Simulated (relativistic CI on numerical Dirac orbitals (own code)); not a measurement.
Inner-shell lines of Pb61+

Calculated at this level of theory: Dirac-Coulomb-Breit CI, orbitals from a KLI potential per configuration, a model potential for QED, valence Slater integrals scaled by 0.9 (own radial code, finite nucleus).

CI space (outside the closed core 2s2 2p6 3s2 3p6): 1s2 3d3, 1s 3d3 4p. Levels of other configurations are missing.

The table holds the strongest lines. The upper levels have an inner-shell vacancy. Auger decay, open to those above the ionisation limit, is not computed, and radiative decays to configurations outside the model are missing too. Absolute energies can be off by a few tenths of a per cent, and at this charge the scaling can make term splittings too narrow, so close lines can change order. LS names give the leading component, which can be well under half, for lower levels too. Brackets number the levels in order of energy.

| λ (Å) | Upper | Lower | A (s⁻¹) | gA (s⁻¹) |
| --- | --- | --- | --- | --- |
| 0.139951 | 1s 3d3 4p 2H°_11/2 [27] | 1s2 3d3 2H_9/2 [4] | 1.20e+15 | 1.44e+16 |
| 0.139938 | 1s 3d3 4p 2I°_13/2 [61] | 1s2 3d3 2H_11/2 [11] | 1.19e+15 | 1.66e+16 |
| 0.139922 | 1s 3d3 4p 4G°_11/2 [129] | 1s2 3d3 2G_9/2 [17] | 1.21e+15 | 1.45e+16 |
| 0.139598 | 1s 3d3 4p 2D°_5/2 [128] | 1s2 3d3 2D_5/2 [7] | 2.37e+15 | 1.42e+16 |
| 0.139596 | 1s 3d3 4p 2H°_9/2 [116] | 1s2 3d3 2H_9/2 [4] | 1.52e+15 | 1.52e+16 |
| 0.139596 | 1s 3d3 4p 2G°_7/2 [119] | 1s2 3d3 2G_7/2 [5] | 1.88e+15 | 1.50e+16 |
| 0.139596 | 1s 3d3 4p 2F°_7/2 [131] | 1s2 3d3 2D_5/2 [7] | 2.43e+15 | 1.95e+16 |
| 0.139595 | 1s 3d3 4p 2H°_9/2 [120] | 1s2 3d3 2G_7/2 [5] | 2.01e+15 | 2.01e+16 |
| 0.139594 | 1s 3d3 4p 2I°_11/2 [117] | 1s2 3d3 2H_9/2 [4] | 2.27e+15 | 2.73e+16 |
| 0.139589 | 1s 3d3 4p 4G°_9/2 [151] | 1s2 3d3 4F_7/2 [8] | 2.08e+15 | 2.08e+16 |
| 0.139589 | 1s 3d3 4p 2H°_11/2 [176] | 1s2 3d3 2H_11/2 [11] | 1.89e+15 | 2.27e+16 |
| 0.139588 | 1s 3d3 4p 4G°_11/2 [156] | 1s2 3d3 4F_9/2 [9] | 2.24e+15 | 2.68e+16 |
| 0.139588 | 1s 3d3 4p 4D°_7/2 [179] | 1s2 3d3 4P_5/2 [13] | 2.37e+15 | 1.90e+16 |
| 0.139588 | 1s 3d3 4p 4F°_7/2 [152] | 1s2 3d3 4F_7/2 [8] | 2.25e+15 | 1.80e+16 |
| 0.139587 | 1s 3d3 4p 2G°_9/2 [159] | 1s2 3d3 4F_9/2 [9] | 1.83e+15 | 1.83e+16 |
| 0.139585 | 1s 3d3 4p 2G°_9/2 [198] | 1s2 3d3 2F_7/2 [14] | 2.34e+15 | 2.34e+16 |
| 0.139584 | 1s 3d3 4p 2I°_13/2 [183] | 1s2 3d3 2H_11/2 [11] | 2.27e+15 | 3.18e+16 |
| 0.139579 | 1s 3d3 4p 2H°_11/2 [214] | 1s2 3d3 2G_9/2 [17] | 2.45e+15 | 2.94e+16 |
| 0.139577 | 1s 3d3 4p 2F°_7/2 [229] | 1s2 3d3 2D_5/2 [19] | 2.59e+15 | 2.07e+16 |
| 0.139577 | 1s 3d3 4p 2G°_9/2 [215] | 1s2 3d3 2G_9/2 [17] | 2.62e+15 | 2.62e+16 |

Time and hardware: the calculation behind this needed 0.37 s of wall time on one thread (processor not recorded).
